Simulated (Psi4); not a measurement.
The Psi4 input:
```
memory 2 GB

molecule {
-1 1
  C    -0.00000000   -0.00000000   -0.47996454
  C     0.00000000    0.00000000    0.74605881
  H    -0.00000000   -0.00000000   -1.59656562
}

set basis 6-31g**

energy('tpss')
print_variables()
```

**Question.** Predict the total energy from TPSS/6-31G** (Psi4).

**Answer.** -153.388222 Ry

**Question.** What is the computed number of basis functions (TPSS/6-31G**)?

**Answer.** 35

A gas-phase anion may not be bound at this level; its values then depend on the basis.
